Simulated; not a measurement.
Results of a calculation; reference values are marked as such.
The arsenic ion As3+, 30 electrons, occupied as [Ne] 3s2 3p5.5 3d10 4s2 5s0.5 (fractional occupations, a model configuration). Level of theory: Dirac Kohn-Sham, PBE, spin-unpolarised, spherical densities, finite nucleus; open shells fill j = l - 1/2 first; Fermi nuclear charge, rms radius 4.0968 fm (a radial shooting solver on a logarithmic mesh with Libxc functionals).

X-ray form factor f0, the Fourier transform of the density (f0(0) = 30):

sin(theta)/lambda (1/angstrom),f0 (electrons)
0.05,29.591
0.1,28.558
0.15,27.231
0.2,25.779
0.25,24.247
0.3,22.679
0.4,19.629
0.5,16.872
0.6,14.468
0.8,10.775
1,8.451
1.25,6.838
1.5,5.916
2,4.597

Run time: the calculation behind this took 0.14 s of wall time on one thread of Arm Neoverse N1. The host was shared, so the time is rough.
